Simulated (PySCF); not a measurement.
# NMR parameters of TiCp*F3

TiCp*F3, C10H15F3Ti, point group C1.

Bonds: Ti1-C3, Ti1-C4, Ti1-C6, Ti1-C8, Ti1-C10, Ti1-F27, Ti1-F28, Ti1-F29, C2-C3, C3-C4, C3-C10, C4-C5, C4-C6, C6-C7, C6-C8, C8-C9, C8-C10, C10-C11. C2 carries H12, H13, H14; C5 carries H15, H16, H17; C7 carries H18, H19, H20; C9 carries H21, H22, H23; C11 carries H24, H25, H26.

GIAO calculations in PySCF on the PBE0-D3(BJ)/def2-SVP structure: isolated species, non-relativistic, equivalent atoms averaged; basis pcSseg-1 (pcSseg-2 on Ti).

Q: Give the isotropic shieldings (ppm) with B3LYP, PBE, PBE0.

A: 
```tsv
atoms	environment	B3LYP	PBE	PBE0
Ti1	Ti bonded to 5 C, 3 F	-9	-89	60
F27/F28/F29	fluorine bonded to Ti	-57.1	-87.4	-45.4
C3/C4/C6/C8/C10	carbon bonded to 3 C, Ti	45.4	50.0	52.7
C2/C5/C7/C9/C11	carbon bonded to C, 3 H	166.9	167.4	172.2
H12/H13/H14/H15/H16/H17/H18/H19/H20/H21/H22/H23/H24/H25/H26	hydrogen on a carbon bonded to C	29.25	29.10	29.13
HOMO–LUMO gap (eV)	–	4.97	3.39	5.48
```

Q: And the chemical shifts, against references computed in the same way?

A: 
| atoms | nucleus, reference | B3LYP | PBE | PBE0 |
| --- | --- | --- | --- | --- |
| Ti1 | $^{49}$Ti, TiCl4 | -992 | -898 | -1000 |
| F27/F28/F29 | $^{19}$F, CFCl3 | 229.1 | 232.1 | 222.7 |
| C3/C4/C6/C8/C10 | $^{13}$C, TMS | 133.9 | 130.0 | 131.7 |
| C2/C5/C7/C9/C11 | $^{13}$C, TMS | 12.4 | 12.7 | 12.2 |
| H12/H13/H14/H15/H16/H17/H18/H19/H20/H21/H22/H23/H24/H25/H26 | $^{1}$H, TMS | 2.13 | 2.10 | 2.14 |

Q: Which part of the shielding of Ti1 depends on the functional?

A: Diamagnetic: B3LYP 1613, PBE 1614, PBE0 1612 ppm; paramagnetic: B3LYP -1622, PBE -1703, PBE0 -1552 ppm. The diamagnetic part, set mainly by inner electrons, hardly moves; the paramagnetic part goes with low-lying magnetically allowed excitations and carries the spread.

Unscaled 19F shifts against computed CFCl3 carry errors that often reach 10 to 50 ppm.

Wall-clock times with 29 atoms in the input: B3LYP/pcSseg-1 Ti:pcSseg-2 NMR shielding, 5.3 min; PBE/pcSseg-1 Ti:pcSseg-2 NMR shielding, 6.7 min; PBE0/pcSseg-1 Ti:pcSseg-2 NMR shielding, 7.3 min. They ran on 2 threads of Intel Xeon at 2.5 GHz. Each time covers all that its run computed. The hosts were shared, so the times are rough.
